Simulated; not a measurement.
Reactions of C₃H₉AlS, SMILES `[CH3][Al]([CH3])[CH2]S`.

Computed with an electronic-structure code on PBE0-D4/def2-TZVP structures; ΔE is electronic, products minus reactants. CCSD(T)/CBS adds triple-zeta CCSD(T) − MP2 to the extrapolated MP2 energy (def2 sets, frozen cores). This one scheme is used for every species, atoms too. No spin–orbit coupling; open shells (•) take unrestricted orbitals. Spin–orbit coupling would lower the free atoms: a little for Al, C, S. Each species was taken in one conformer, which may not be the lowest. Close contacts that the SMILES don't draw, and that count in the energies: S···Al 2.52 Å in `[CH3][Al]([CH3])[CH2]S`; S···Al 2.50 Å in `[CH3][AlH][CH2]S`.

(1) Order these by ΔE at CCSD(T)/CBS, lowest first. (An estimate is asked.)
A. `[CH3][Al]([CH3])[CH2]S` → `[CH2][Al]([CH3])[CH3]`• + `[SH]`•
B. `[CH3][Al]([CH3])[CH2]S` + H₂O → `[CH3][Al]([CH3])[CH2]O` + H₂S
C. `[CH3][Al]([CH3])[CH2]S` + H₂O → `[CH3][Al]([CH3])[OH]` + CH₃SH
D. `[CH3][Al]([CH3])[CH2]S` + H₂ → `[CH3][AlH][CH2]S` + CH₄
E. `[CH3][Al]([CH3])[CH2]S` → Al• + 3 C• + 9 H• + S•
F. `[CH3][Al]([CH3])[CH2]S` → `CCC[S][AlH2]`
G. `[CH3][Al]([CH3])[CH2]S` → `[CH2]` (triplet) + `[CH3][AlH][CH2]S`
H. `[CH3][Al]([CH3])[CH2]S` + HCl → `[CH3][Al]([CH3])[Cl]` + CH₃SH

Largest T1 diagnostic: 0.018, for Al•.

Results:

(1) H (-1.66 eV), C (-1.29 eV), D (-0.27 eV), F (-0.18 eV), B (+0.93 eV), A (+3.38 eV), G (+4.95 eV), E (+51.59 eV).

Wall-clock times of runs on species here (2 to 14 atoms): PBE0-D4/def2-TZVP relaxation (15 runs), 0.15 s to 1.9 min each; PBE0-D4/def2-TZVP vibrational analysis (14 runs), 0.15 s to 4.7 min each. They ran on 2 to 4 threads of various AMD EPYC, Arm Neoverse and Intel Xeon processors (where recorded). Some hosts were shared, and the program was a development build.
